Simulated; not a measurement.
## Molecular dynamics of C₂SO₂

Input file:

```yaml
accuracy: low
crystal:
  lattice:
    - [9.4578, 0.0, 0.0]
    - [0.0, 9.4578, 0.0]
    - [0.0, 0.0, 9.4578]
  atoms:
    - { symbol: O, position: [0.30945033, 0.39362501, 0.33153845] }
    - { symbol: C, position: [0.29080284, 0.37426461, 0.2144397] }
    - { symbol: O, position: [0.72871699, 0.38969989, 0.7075101] }
    - { symbol: C, position: [0.68796843, 0.35952558, 0.81639813] }
    - { symbol: O, position: [0.81078085, 0.66952291, 0.49516818] }
    - { symbol: C, position: [0.85729822, 0.67699136, 0.38455187] }
    - { symbol: O, position: [0.58639408, 0.57530251, 0.146525] }
    - { symbol: C, position: [0.64369035, 0.62107153, 0.0510903] }
    - { symbol: O, position: [0.19252549, 0.7964843, 0.47432392] }
    - { symbol: C, position: [0.25873371, 0.82205019, 0.37631954] }
    - { symbol: O, position: [0.45680231, 0.53166304, 0.58755161] }
    - { symbol: C, position: [0.4771137, 0.64909271, 0.60989293] }
    - { symbol: O, position: [0.92950004, 0.99983516, 0.55358136] }
    - { symbol: C, position: [0.9706801, 0.97338255, 0.66707031] }
    - { symbol: S, position: [1.02639754, 0.93809014, 0.81886697] }
    - { symbol: O, position: [0.7037923, 0.15219204, 0.13253964] }
    - { symbol: C, position: [0.81267001, 0.20353332, 0.10518756] }
    - { symbol: S, position: [0.95876132, 0.27267761, 0.0678989] }
    - { symbol: O, position: [0.33554608, 0.23085552, 0.89263965] }
    - { symbol: C, position: [0.33473281, 0.13942401, 0.97552146] }
    - { symbol: S, position: [0.33307771, 0.01769346, 1.08793146] }
    - { symbol: O, position: [0.56627082, 0.98540334, 0.48355916] }
    - { symbol: C, position: [0.58456472, 0.99016177, 0.60555281] }
    - { symbol: S, position: [0.6092099, 0.99489282, 0.76935061] }
    - { symbol: O, position: [0.29872817, 0.6047026, 0.90380909] }
    - { symbol: C, position: [0.2054871, 0.62762149, 0.98160276] }
    - { symbol: S, position: [0.07977969, 0.6569914, 1.08623903] }
    - { symbol: O, position: [0.26726557, 0.15912104, 0.57135817] }
    - { symbol: C, position: [0.18990155, 0.25010365, 0.6026936] }
    - { symbol: S, position: [0.08448596, 0.37092946, 0.64393815] }
basis:
  ecutwfc: 420.0
kpoints:
  mp_grid: { grid: [1, 1, 1] }
hamiltonian:
  xc: pbe
  dispersion: d3bj
scf:
  occupations: { method: fermi_dirac, width: 0.05 }
  lower_state_search: "off"
md:
  timestep: 1
  n_steps: 160
  ensemble: nvt_langevin
  temperature: 1500.0
  initial_velocities: maxwell_boltzmann
  seed: 552170
  friction: 0.02
```

Run as:

```bash
$ dft run input.yaml --threads 1 --pin off --max-ram 3072MiB --backend cpu --events-out ev --progress --plain --runs-dir out
```

It starts from a partly relaxed structure (largest force component 1.28 eV/Å).

Output, in part (step lines):

```
md step     0: t =     0.00 fs  T =  1450.0 K  F+E_penalty+E_count = -15218.85100857 eV  E_kin = 5.622810 eV  (12 SCF iters)
md step     1: t =     1.00 fs  T =  1425.2 K  F+E_penalty+E_count = -15218.73140495 eV  E_kin = 5.526566 eV  (11 SCF iters)
md step     2: t =     2.00 fs  T =  1375.0 K  F+E_penalty+E_count = -15218.43779870 eV  E_kin = 5.331977 eV  (11 SCF iters)
md step     3: t =     3.00 fs  T =  1281.1 K  F+E_penalty+E_count = -15218.11428034 eV  E_kin = 4.967751 eV  (10 SCF iters)
md step     4: t =     4.00 fs  T =  1229.2 K  F+E_penalty+E_count = -15217.90809758 eV  E_kin = 4.766545 eV  (10 SCF iters)
md step     5: t =     5.00 fs  T =  1286.2 K  F+E_penalty+E_count = -15217.85430185 eV  E_kin = 4.987793 eV  (8 SCF iters)
md step     6: t =     6.00 fs  T =  1304.5 K  F+E_penalty+E_count = -15217.91441678 eV  E_kin = 5.058669 eV  (9 SCF iters)
md step     7: t =     7.00 fs  T =  1318.5 K  F+E_penalty+E_count = -15217.98624007 eV  E_kin = 5.112818 eV  (8 SCF iters)
[... lines left out ...]
```

The steps, from the saved trajectory:

```json
{"time (fs)": "0.0", "T (K)": "1450", "potential energy less start (eV)": "0.000"}
{"time (fs)": "5.0", "T (K)": "1286", "potential energy less start (eV)": "0.997"}
{"time (fs)": "10.0", "T (K)": "1495", "potential energy less start (eV)": "1.244"}
{"time (fs)": "15.0", "T (K)": "1227", "potential energy less start (eV)": "1.582"}
{"time (fs)": "20.0", "T (K)": "1245", "potential energy less start (eV)": "1.662"}
{"time (fs)": "25.0", "T (K)": "1504", "potential energy less start (eV)": "1.278"}
{"time (fs)": "30.0", "T (K)": "1476", "potential energy less start (eV)": "1.615"}
{"time (fs)": "35.0", "T (K)": "1689", "potential energy less start (eV)": "1.348"}
{"time (fs)": "40.0", "T (K)": "1697", "potential energy less start (eV)": "1.743"}
{"time (fs)": "45.0", "T (K)": "1826", "potential energy less start (eV)": "1.776"}
{"time (fs)": "50.0", "T (K)": "1452", "potential energy less start (eV)": "2.512"}
{"time (fs)": "55.0", "T (K)": "1646", "potential energy less start (eV)": "2.323"}
{"time (fs)": "60.0", "T (K)": "1357", "potential energy less start (eV)": "2.801"}
{"time (fs)": "65.0", "T (K)": "1560", "potential energy less start (eV)": "2.554"}
{"time (fs)": "70.0", "T (K)": "1402", "potential energy less start (eV)": "2.667"}
{"time (fs)": "75.0", "T (K)": "1284", "potential energy less start (eV)": "2.767"}
{"time (fs)": "80.0", "T (K)": "1450", "potential energy less start (eV)": "2.714"}
{"time (fs)": "85.0", "T (K)": "1390", "potential energy less start (eV)": "3.012"}
{"time (fs)": "90.0", "T (K)": "1251", "potential energy less start (eV)": "3.015"}
{"time (fs)": "95.0", "T (K)": "1190", "potential energy less start (eV)": "3.002"}
{"time (fs)": "100.0", "T (K)": "1273", "potential energy less start (eV)": "2.930"}
{"time (fs)": "105.0", "T (K)": "1199", "potential energy less start (eV)": "3.662"}
{"time (fs)": "110.0", "T (K)": "1052", "potential energy less start (eV)": "3.417"}
{"time (fs)": "115.0", "T (K)": "1123", "potential energy less start (eV)": "2.951"}
{"time (fs)": "120.0", "T (K)": "1065", "potential energy less start (eV)": "2.764"}
{"time (fs)": "125.0", "T (K)": "1024", "potential energy less start (eV)": "2.903"}
{"time (fs)": "130.0", "T (K)": "1290", "potential energy less start (eV)": "2.642"}
{"time (fs)": "135.0", "T (K)": "1015", "potential energy less start (eV)": "2.902"}
{"time (fs)": "140.0", "T (K)": "1188", "potential energy less start (eV)": "2.765"}
{"time (fs)": "145.0", "T (K)": "1194", "potential energy less start (eV)": "2.861"}
{"time (fs)": "150.0", "T (K)": "1248", "potential energy less start (eV)": "3.235"}
{"time (fs)": "155.0", "T (K)": "1097", "potential energy less start (eV)": "2.506"}
{"time (fs)": "160.0", "T (K)": "1092", "potential energy less start (eV)": "2.822"}
```

All steps were run. The mean temperature of the second half is 22 % below the set value. A run of 0.16 ps of so small a system gives no equilibrium averages. Limits of this set-up: coarse k mesh, low accuracy level.

Mean squared displacements from the first frame to the last, about the centre of mass: O 1.41 Å², C 1.23 Å², S 1.31 Å².

Last frame:

```xyz
30
Lattice="9.4578 0.0000 0.0000 0.0000 9.4578 0.0000 0.0000 0.0000 9.4578" Properties=species:S:1:pos:R:3
O 2.338 4.334 2.528
C 1.622 3.865 1.796
O 6.627 4.276 7.171
C 5.706 3.735 7.562
O 8.162 7.145 3.090
C 9.320 7.296 2.951
O 5.365 4.147 2.077
C 4.801 4.987 1.758
O 2.965 8.754 4.868
C 2.949 8.030 4.035
O 4.165 5.127 4.519
C 3.941 6.090 4.976
O 8.423 10.323 4.715
C 8.925 9.671 5.495
S 9.703 8.675 6.437
O 6.288 2.014 0.633
C 7.474 1.905 0.600
S 8.963 1.652 0.899
O 3.510 1.844 9.127
C 2.821 1.226 9.891
S 2.118 0.380 11.034
O 5.939 9.503 4.828
C 6.092 9.680 5.993
S 6.292 10.015 7.547
O 1.867 5.185 7.906
C 0.931 5.489 8.527
S -0.284 5.570 9.548
O 3.118 1.605 4.183
C 2.445 2.259 4.924
S 1.681 3.218 5.861
```

Time of the run: 17 min on 1 thread of Arm Neoverse V1, with other jobs on the host, peak memory 0.68 GiB.
